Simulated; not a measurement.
Relaxation of CH10Si3 (intended: SMILES C[SiH]([SiH3])[SiH3]; torsions set: H5-C1-Si2-Si3 = -60 deg, Si4-Si2-Si3-H9 = 180 deg, Si3-Si2-Si4-H12 = 120 deg). Method: PBE0/def2-TZVP, restricted as run.

Input:
```yaml
crystal:
  periodic: [false, false, false]
  atoms:
    - { symbol: C, position_ang: [0.7287, 1.1704, -1.2811] }
    - { symbol: Si, position_ang: [0.5355, -0.2735, -0.1151] }
    - { symbol: Si, position_ang: [0.287, 0.4849, 1.969] }
    - { symbol: Si, position_ang: [-1.2735, -1.4495, -0.6849] }
    - { symbol: H, position_ang: [-0.1738, 1.813, -1.2255] }
    - { symbol: H, position_ang: [1.6222, 1.7609, -0.9925] }
    - { symbol: H, position_ang: [0.8522, 0.7944, -2.3175] }
    - { symbol: H, position_ang: [1.7269, -1.1316, -0.1902] }
    - { symbol: H, position_ang: [1.4761, 1.2608, 2.3506] }
    - { symbol: H, position_ang: [-0.9043, 1.3441, 2.0317] }
    - { symbol: H, position_ang: [0.1221, -0.6535, 2.8847] }
    - { symbol: H, position_ang: [-1.9068, -0.83, -1.8583] }
    - { symbol: H, position_ang: [-2.2199, -1.4645, 0.4401] }
    - { symbol: H, position_ang: [-0.8723, -2.8259, -1.011] }
basis:
  gaussian: { orbitals: def2-TZVP }
hamiltonian:
  xc: pbe0
magnetization:
  spin_polarized: false
relax:
  f_tol: 0.004
  max_steps: 150
  escape_saddle: false
```

Output:

```
[...]
relax step  24: F+E_penalty+E_count = -24822.60492912 eV  Δ(F+E_penalty+E_count) = -6.068e-3 eV  max|allowed force component| = 8.135e-3 eV/Å  Δτ_max = 0.0791 Å  (28 SCF iters, accepted)
these checks for a lower state are left out or cut short: starts, cluster_reference, orbital_swaps, neighbouring_geometries, increment
integrals: 0.14 GiB planned
1424 factors; their error is unknown
mean field: 1.23 GiB planned
mean field -24822.60576567 eV, -912.2139365219 hartree, gradient 2.5e-5 eV, S^2 0.000000; 0 other end points of the search recorded, 0 dependent functions left out
the calculation of the forces begins
reference -24822.60580692 eV, -912.2139380379 hartree; 29, 29 occupied and 173, 173 virtual orbitals, 1424 factors
relax step  25: F+E_penalty+E_count = -24822.60576567 eV  Δ(F+E_penalty+E_count) = -8.365e-4 eV  max|allowed force component| = 6.029e-2 eV/Å  Δτ_max = 0.0588 Å  (28 SCF iters, accepted)
these checks for a lower state are left out or cut short: starts, cluster_reference, orbital_swaps, neighbouring_geometries, increment
integrals: 0.14 GiB planned
1424 factors; their error is unknown
mean field: 1.23 GiB planned
mean field -24822.60682841 eV, -912.2139755770 hartree, gradient 2.5e-5 eV, S^2 0.000000; 0 other end points of the search recorded, 0 dependent functions left out
the calculation of the forces begins
reference -24822.60686950 eV, -912.2139770869 hartree; 29, 29 occupied and 173, 173 virtual orbitals, 1424 factors
relax step  26: F+E_penalty+E_count = -24822.60682841 eV  Δ(F+E_penalty+E_count) = -1.063e-3 eV  max|allowed force component| = 5.856e-2 eV/Å  Δτ_max = 0.0820 Å  (27 SCF iters, accepted)
these checks for a lower state are left out or cut short: starts, cluster_reference, orbital_swaps, neighbouring_geometries, increment
integrals: 0.14 GiB planned
1424 factors; their error is unknown
mean field: 1.23 GiB planned
mean field evaluation 192: about -24822.5096 eV, gradient 8.0e-1 eV
mean field -24822.60742508 eV, -912.2139975042 hartree, gradient 2.5e-5 eV, S^2 0.000000; 0 other end points of the search recorded, 0 dependent functions left out
the calculation of the forces begins
reference -24822.60746613 eV, -912.2139990128 hartree; 29, 29 occupied and 173, 173 virtual orbitals, 1424 factors
relax step  27: F+E_penalty+E_count = -24822.60742508 eV  Δ(F+E_penalty+E_count) = -5.967e-4 eV  max|allowed force component| = 4.679e-2 eV/Å  Δτ_max = 0.0305 Å  (28 SCF iters, accepted)
these checks for a lower state are left out or cut short: starts, cluster_reference, orbital_swaps, neighbouring_geometries, increment
integrals: 0.14 GiB planned
1424 factors; their error is unknown
mean field: 1.23 GiB planned
mean field -24822.60780997 eV, -912.2140116486 hartree, gradient 2.5e-5 eV, S^2 0.000000; 0 other end points of the search recorded, 0 dependent functions left out
the calculation of the forces begins
reference -24822.60785101 eV, -912.2140131566 hartree; 29, 29 occupied and 173, 173 virtual orbitals, 1424 factors
relax step  28: F+E_penalty+E_count = -24822.60780997 eV  Δ(F+E_penalty+E_count) = -3.849e-4 eV  max|allowed force component| = 2.008e-2 eV/Å  Δτ_max = 0.0317 Å  (28 SCF iters, accepted)
these checks for a lower state are left out or cut short: starts, cluster_reference, orbital_swaps, neighbouring_geometries, increment
integrals: 0.14 GiB planned
1424 factors; their error is unknown
mean field: 1.23 GiB planned
mean field -24822.60793784 eV, -912.2140163476 hartree, gradient 2.5e-5 eV, S^2 0.000000; 0 other end points of the search recorded, 0 dependent functions left out
the calculation of the forces begins
reference -24822.60797888 eV, -912.2140178557 hartree; 29, 29 occupied and 173, 173 virtual orbitals, 1424 factors
relax step  29: F+E_penalty+E_count = -24822.60793784 eV  Δ(F+E_penalty+E_count) = -1.279e-4 eV  max|allowed force component| = 1.734e-2 eV/Å  Δτ_max = 0.0276 Å  (28 SCF iters, accepted)
these checks for a lower state are left out or cut short: starts, cluster_reference, orbital_swaps, neighbouring_geometries, increment
integrals: 0.14 GiB planned
1424 factors; their error is unknown
mean field: 1.23 GiB planned
mean field -24822.60806181 eV, -912.2140209035 hartree, gradient 2.5e-5 eV, S^2 0.000000; 0 other end points of the search recorded, 0 dependent functions left out
the calculation of the forces begins
reference -24822.60810285 eV, -912.2140224115 hartree; 29, 29 occupied and 173, 173 virtual orbitals, 1424 factors
relax step  30: F+E_penalty+E_count = -24822.60806181 eV  Δ(F+E_penalty+E_count) = -1.240e-4 eV  max|allowed force component| = 6.637e-3 eV/Å  Δτ_max = 0.0133 Å  (29 SCF iters, accepted)
these checks for a lower state are left out or cut short: starts, cluster_reference, orbital_swaps, neighbouring_geometries, increment
integrals: 0.14 GiB planned
1424 factors; their error is unknown
mean field: 1.23 GiB planned
mean field evaluation 224: about -24822.6081 eV, gradient 1.5e-3 eV
mean field -24822.60808419 eV, -912.2140217261 hartree, gradient 2.5e-5 eV, S^2 0.000000; 0 other end points of the search recorded, 0 dependent functions left out
the calculation of the forces begins
reference -24822.60812523 eV, -912.2140232341 hartree; 29, 29 occupied and 173, 173 virtual orbitals, 1424 factors
relax step  31: F+E_penalty+E_count = -24822.60808419 eV  Δ(F+E_penalty+E_count) = -2.238e-5 eV  max|allowed force component| = 5.800e-3 eV/Å  Δτ_max = 0.0137 Å  (29 SCF iters, accepted)
these checks for a lower state are left out or cut short: starts, cluster_reference, orbital_swaps, neighbouring_geometries, increment
integrals: 0.14 GiB planned
1424 factors; their error is unknown
mean field: 1.23 GiB planned
mean field -24822.60809105 eV, -912.2140219778 hartree, gradient 1.8e-5 eV, S^2 0.000000; 0 other end points of the search recorded, 0 dependent functions left out
the calculation of the forces begins
reference -24822.60813208 eV, -912.2140234858 hartree; 29, 29 occupied and 173, 173 virtual orbitals, 1424 factors
relax step  32: F+E_penalty+E_count = -24822.60809105 eV  Δ(F+E_penalty+E_count) = -6.852e-6 eV  max|allowed force component| = 4.500e-3 eV/Å  Δτ_max = 0.0035 Å  (21 SCF iters, accepted)
these checks for a lower state are left out or cut short: starts, cluster_reference, orbital_swaps, neighbouring_geometries, increment
integrals: 0.14 GiB planned
1424 factors; their error is unknown
mean field: 1.23 GiB planned
mean field -24822.60809646 eV, -912.2140221770 hartree, gradient 1.1e-5 eV, S^2 0.000000; 0 other end points of the search recorded, 0 dependent functions left out
the calculation of the forces begins
reference -24822.60813749 eV, -912.2140236848 hartree; 29, 29 occupied and 173, 173 virtual orbitals, 1424 factors
relax step  33: F+E_penalty+E_count = -24822.60809646 eV  Δ(F+E_penalty+E_count) = -5.418e-6 eV  max|allowed force component| = 3.550e-3 eV/Å  Δτ_max = 0.0036 Å  (20 SCF iters, accepted)
integrals: 0.14 GiB planned
1424 factors; their error is unknown
mean field: 1.23 GiB planned
mean field evaluation 256: about -24822.6081 eV, gradient 4.7e-5 eV
mean field -24822.60809646 eV, -912.2140221770 hartree, gradient 1.1e-5 eV, S^2 0.000000; 1 other end points of the search recorded, 0 dependent functions left out
the calculation of the forces begins
reference -24822.60813749 eV, -912.2140236848 hartree; 29, 29 occupied and 173, 173 virtual orbitals, 1424 factors
Total energy: -24822.60813749 eV, -912.2140236848 hartree
Atom 0 at     0.629046     1.350803    -1.277996 Å, force     0.000357     0.001222    -0.000586 eV/Å
Atom 1 at     0.533827    -0.195428    -0.205228 Å, force     0.000321    -0.003550     0.002416 eV/Å
Atom 2 at     0.443670     0.351044     2.072288 Å, force    -0.001109    -0.000339     0.000537 eV/Å
Atom 3 at    -1.326292    -1.507938    -0.762977 Å, force    -0.000195     0.000611     0.000378 eV/Å
Atom 4 at    -0.254391     1.977238    -1.136858 Å, force     0.001214    -0.000010    -0.001286 eV/Å
Atom 5 at     1.510698     1.943097    -1.023290 Å, force    -0.000068     0.000752    -0.000102 eV/Å
Atom 6 at     0.691714     1.083358    -2.335131 Å, force    -0.000727     0.000837    -0.000563 eV/Å
Atom 7 at     1.753778    -1.030188    -0.420032 Å, force     0.000385     0.000268    -0.000140 eV/Å
Atom 8 at     1.636709     1.144437     2.480602 Å, force    -0.000334     0.000237    -0.000716 eV/Å
Atom 9 at    -0.770762     1.163138     2.362969 Å, force     0.000177    -0.000684     0.000137 eV/Å
Atom 10 at     0.391565    -0.881236     2.905291 Å, force     0.000479     0.000500    -0.000051 eV/Å
Atom 11 at    -1.286705    -1.910822    -2.196718 Å, force     0.000123     0.000301    -0.000224 eV/Å
Atom 12 at    -2.586043    -0.747093    -0.533238 Å, force    -0.000647     0.000027     0.000247 eV/Å
Atom 13 at    -1.366714    -2.740410     0.070317 Å, force     0.000025    -0.000172    -0.000048 eV/Å
Dipole moment:     0.059932     0.151136    -0.136449 e Å
```

Vibrations at the relaxed geometry, end of the output:

```
Atom 6 at     0.691714     1.083358    -2.335131 Å, force    -0.000711     0.000817    -0.000544 eV/Å
Atom 7 at     1.753778    -1.030188    -0.420032 Å, force     0.000385     0.000273    -0.000150 eV/Å
Atom 8 at     1.636709     1.144437     2.480602 Å, force    -0.000341     0.000243    -0.000719 eV/Å
Atom 9 at    -0.770762     1.163138     2.362969 Å, force     0.000182    -0.000678     0.000143 eV/Å
Atom 10 at     0.391565    -0.881236     2.905291 Å, force     0.000486     0.000496    -0.000047 eV/Å
Atom 11 at    -1.286705    -1.910822    -2.196718 Å, force     0.000114     0.000315    -0.000223 eV/Å
Atom 12 at    -2.586043    -0.747093    -0.533238 Å, force    -0.000651     0.000030     0.000238 eV/Å
Atom 13 at    -1.366714    -2.740410     0.070317 Å, force     0.000036    -0.000168    -0.000050 eV/Å
Dipole moment:     0.059930     0.151138    -0.136446 e Å
Vibrations: 83.89 91.99 98.95 140.37 146.62 158.73 373.42 419.72 437.81 495.90 496.49 549.72 659.43 706.88 711.65 800.39 870.21 871.95 903.05 935.41 937.66 939.22 942.84 1273.35 1451.90 1452.77 2182.26 2204.34 2207.86 2213.38 2215.82 2219.33 2223.05 3052.37 3138.45 3139.94 cm⁻¹, zero-point energy 2.587990 eV
```

Outcome: the intended bonds are there; minimum. Bonds are judged by distance (1.2 times the sum of covalent radii, 1.32 for bridging hydrogen, 1.5 where pieces are held stiffly; atoms across a flat four-ring of two O, N, S or halogen bridges, and doubly bridged s-block atoms, are not joined).
